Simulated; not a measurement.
All-electron atom: Si3+ in [He] 2s2 2p5 3s1 4s1 (not the ground configuration).

Calculated with a radial shooting solver on a logarithmic mesh with Libxc functionals: non-relativistic Kohn-Sham, BP86, spin-unpolarised, spherical densities, point nucleus.

Energy parts (hartree):
| part | energy |
|---|---|
| total | -282.54201 |
| kinetic | 282.21465 |
| electron-nucleus | -650.24871 |
| Hartree | 104.29900 |
| exchange-correlation | -18.80695 |

Orbitals (lengths in bohr, moments of r in powers of bohr; <r^-3> diverges for s and p1/2; r(max) is where P^2 peaks):
orbital	occ.	eigenvalue (hartree)	<r^2>	<r^-3>	r(max)
1s	2	-68.32309	0.01674	-	0.07295
2s	2	-7.45299	0.3622	-	0.4485
2p	5	-5.91207	0.3252	52.19	0.3778
3s	1	-1.78035	3.246	-	1.501
3p	0	-1.43239	3.827	6.453	1.595
3d	0	-0.96815	4.958	0.4532	1.678
4s	1	-0.74178	15.04	-	3.556

The highest occupied level is 4s at -20.185 eV. The configuration is held as typed, so some empty levels lie below it. Virial ratio -V/T = 2.00116. The density falls to 0.001 e/bohr^3 at r = 4.52 bohr. Summed over all electrons, <r^2> = 20.67 bohr^2, which gives a Langevin (diamagnetic) susceptibility term of -16.4 x 10^-6 cm^3/mol.

Run time: the calculation behind this took 0.07 s of wall time on one thread (processor not recorded).
